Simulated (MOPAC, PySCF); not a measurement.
Si3O6 started as a ring, neutral singlet in the gas phase. The multiplicity was assumed; other spin states weren't computed. The geometry has D3h symmetry (within 0.05 Å) and had no frequency check at the DFT level, so a distortion to lower symmetry isn't ruled out.

Z-matrix (Å, degrees):
```
O
Si 1 1.6525
O 2 1.5173 1 127.91
Si 1 1.6525 2 135.83 3 180.00
O 4 1.5173 1 127.91 2 -180.00
O 4 1.6525 5 127.92 1 -180.00
Si 6 1.6525 4 135.83 5 180.00
O 7 1.5173 6 127.91 4 180.00
O 7 1.6525 8 127.91 6 -180.00
```
Charge 0, multiplicity 1.

All levels are single points at this geometry (B3LYP-D3(BJ)/def2-SVP); Pople sets use spherical d functions. Orbital energies aren't observables, and empty levels follow the basis.

```csv
level,HOMO (eV),LUMO (eV),gap (eV),dipole (D),"vertical IE, Delta-SCF (eV)"
B3LYP-D3(BJ)/def2-SVP in PySCF,-8.97,-3.34,5.63,0.00,–
PBE-D3(BJ)/def2-SVP in PySCF,-7.65,-3.93,3.72,0.00,–
ωB97X-D3(BJ)/def2-SVP in PySCF,-11.85,-1.01,10.83,0.00,12.10
B3LYP/6-311+G** in PySCF,-9.44,-4.02,5.41,0.00,–
B3LYP/LANL2DZ in PySCF,-9.54,-3.92,5.62,0.00,–
BP86/6-31G* in PySCF,-7.84,-4.11,3.72,0.00,–
M06-2X/6-31G* in PySCF,-10.99,-2.31,8.68,0.00,–
HF/STO-3G in PySCF,-7.48,6.89,14.38,0.00,–
PM6 in MOPAC,-11.91,-3.19,8.72,0.00,–
```
